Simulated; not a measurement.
Species: Pd+. Configuration: [Kr] 4d9 (the NIST ground configuration).

Calculated with a radial shooting solver on a logarithmic mesh with Libxc functionals: scalar-relativistic Kohn-Sham, PBE, spin-unpolarised, spherical densities, finite nucleus; Fermi nuclear charge, rms radius 4.5318 fm.

Energy parts (Ry):
| part | energy |
|---|---|
| total | -10090.91876 |
| kinetic | 10466.42887 |
| electron-nucleus | -24347.48278 |
| Hartree | 4077.27462 |
| exchange-correlation | -287.13947 |

Orbitals (lengths in bohr, moments of r in powers of bohr; <r^-3> diverges for s and p1/2):
orbital,occ.,eigenvalue (Ry),<r>,<r^-3>,<r^2>,<1/r>
1s,2,-1776.947,0.03185,-,0.001371,48.23
2s,2,-260.1510,0.1383,-,0.02256,10.94
2p,6,-233.3288,0.1206,3504,0.01777,10.58
3s,2,-47.58605,0.3793,-,0.1646,3.827
3p,6,-38.76841,0.3787,618.1,0.1666,3.645
3d,10,-24.76251,0.3576,84.12,0.1526,3.419
4s,2,-7.10564,0.9455,-,1.013,1.455
4p,6,-4.59114,1.040,99.17,1.242,1.303
4d,9,-1.07412,1.461,7.438,2.617,0.9297

The highest occupied level is 4d at -14.614 eV. The electron density at the nucleus is 1.36e+05 e/bohr^3 (large components only). The density falls to 0.001 e/bohr^3 at r = 3.67 bohr. Summed over all electrons, <r^2> = 36.04 bohr^2, which gives a Langevin (diamagnetic) susceptibility term of -28.5 x 10^-6 cm^3/mol.

Timing: the calculation behind this took 0.09 s (wall time) on one thread (processor not recorded).
